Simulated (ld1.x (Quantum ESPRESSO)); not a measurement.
## curium: PAW pseudisation with LDA (PZ), scalar-relativistic reference atom.

- Element: Cm (Z = 96)
- Generator: ld1.x (Quantum ESPRESSO) 7.5
- Type: PAW
- Functional: LDA (PZ)
- Relativity: scalar-relativistic
- Frozen core: [Xe] 4f14 5d10
- Valence charge: 18
- Reference configuration: 5f7 6s2 6p6 6d1.5 7s1.5 7p0
- Partial waves: 6s (bound): rcut 1.70, rcutus 2.10 bohr; 7s (bound): rcut 1.70, rcutus 2.10 bohr; 6p (bound): rcut 2.85, rcutus 3.25 bohr; 7p (bound, empty): rcut 2.85, rcutus 3.25 bohr; 6d (bound): rcut 3.20, rcutus 4.15 bohr; 6d channel at 3.1 Ry: rcut 3.20, rcutus 4.15 bohr; 5f (bound): rcut 1.15, rcutus 1.30 bohr; 5f channel at 3.45 Ry: rcut 1.15, rcutus 1.30 bohr
- Local potential: all-electron potential smoothed inside 1.90 bohr (lloc = -1)
- Core correction: a·sin(br)/r model core, default radius (ld1.x builds one for every PAW set, though the input has nlcc=.false.)
- Augmentation charge: PSQ, inside the norm-conserving radii

Problem. Does the generator finish with these settings?

Solution. Yes, a potential is produced and its reference levels are reproduced.

Problem. Is the overlap operator S = 1 + Σ q|β⟩⟨β| positive definite (Bessel basis up to 400 Ry)?

Solution. No: its lowest eigenvalue is -97.940, in the s channel, so the generalised eigenproblem breaks down once the basis is large enough.

Its largest configuration-test error is -42 meV (5f7 6s2 6p6 6d1 7s0 7p0). Test run stopped at test 4 of 9 (negative rho).

The ghost test of this file was not conclusive. Its overlap operator is not positive definite in a basis up to 400 Ry (lowest eigenvalue s -97.94, p -0.46), so the file is unfit for use: the generalised eigenproblem breaks down once the basis is large enough, and its test numbers describe a broken file.

The run behind this needed 3 s of wall time on one thread (processor not recorded).
